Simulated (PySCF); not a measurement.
Level of theory: PBE-D3(BJ)/def2-TZVP // PBE0-D3(BJ)/def2-SVP run with PySCF. Gas-phase values, no solvent. One relaxed conformer stands for a flexible species; it need not be the lowest. Excitations are Tamm–Dancoff values on a coarser integration grid. The basis has no diffuse functions, so Rydberg states are missing or too high.

Reference species: [Ga(H)3(H2O)] (neutral, multiplicity 1).

| Quantity | Value |
|---|---|
| S1 excitation (TDA) | 5.01 eV |
| HOMO–LUMO gap | 4.93 eV |
| S1 oscillator strength | 0.001 |

Changed species: [Ga(H)3(S(CH3)2)] (adduct with S(CH3)2; the reference has adduct with H2O).

Task: What does the change do to the S1 excitation (TDA), HOMO–LUMO gap and S1 oscillator strength?

Result: the S1 excitation (TDA) rises by 0.62 eV, to 5.63 eV; the HOMO–LUMO gap rises by 0.66 eV, to 5.59 eV; the S1 oscillator strength stays essentially unchanged.
